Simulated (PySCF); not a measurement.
# Dy(Cp)(OH)2 at several levels of theory

Computed with PySCF 2.14.0 (density fitting, no spin-orbit coupling) at the geometry relaxed with PBE0:

```xyz
15
Dy(Cp)(OH)2 (singlet in the valence; each metal's 4f electrons, 9 of them, lie in its core potential, out of spins and levels)
Dy    0.0044    0.0117   -0.5455
C    -0.6047    1.0435    1.8618
C    -1.1819   -0.2462    1.8654
C    -0.1282   -1.1957    1.8500
C     1.1026   -0.4894    1.8679
C     0.8100    0.8930    1.8641
H    -1.1514    1.9876    1.8888
H    -2.2488   -0.4706    1.8708
H    -0.2441   -2.2808    1.8831
H     2.0984   -0.9334    1.8767
H     1.5431    1.7008    1.8919
O     1.7146   -0.1480   -1.6461
H     2.5343   -0.2197   -2.1314
O    -1.7111    0.1452   -1.6411
H    -2.5371    0.2017   -2.1177
```

| level | basis | state | HOMO (eV) | gap (eV) | charge on Dy1 (e) | population of f-type functions on Dy1 (polarisation alone where 4f lies in the core) | dipole about the centre of mass (D) | largest force component (eV/Å) |
| --- | --- | --- | --- | --- | --- | --- | --- | --- |
| PBE0 | Dy lcecp-1-SVP with ECP55, C def2-SVP, H def2-SVP, O def2-SVP | singlet | -6.58 | 5.38 | 0.99 | 0.08 | 0.74 | 0.01 |
| CAM-B3LYP | the same | singlet | -7.75 | 7.31 | 0.91 | 0.08 | 0.77 | 0.09 |
| PBE0 | Dy lcecp-1-TZVP with ECP55, C def2-TZVP, H def2-TZVP, O def2-TZVP | singlet | -6.59 | 5.36 | 1.47 | 0.08 | 0.48 | 0.33 |

In the lcecp rows the 4f levels are missing from HOMO and gap, and the state counts the valence alone.

Charges are Mulliken's, which hang on the basis. The relaxation used the grid (50, 194), these runs (75, 302) or, all-electron (x2c bases, spin-free X2C Hamiltonian), (99, 590).

What does BP86 with Dy lcecp-1-SVP with ECP55, C def2-SVP, H def2-SVP, O def2-SVP give here?

state singlet, HOMO (eV) -5.56, gap (eV) 3.60, charge on Dy1 (e) 0.77, population of f-type functions on Dy1 (polarisation alone where 4f lies in the core) 0.07, dipole about the centre of mass (D) 0.87, largest force component (eV/Å) 0.56. Time: 38 s on 4 threads of Intel(R) Xeon(R) Processor @ 2.50GHz (Skylake/Cascade Lake), with other jobs on the host, from an already converged density.

In the first row's basis the gap widens with exact exchange: 3.6 eV for BP86 (none); 5.4 eV for PBE0 (a fixed share); 7.3 eV for CAM-B3LYP (rising or full at long range).

No frequency check is given that shows the relaxed geometry to be a minimum. An lcecp potential fixes the number of 4f electrons, so in runs with it no electron can move into or out of that shell.
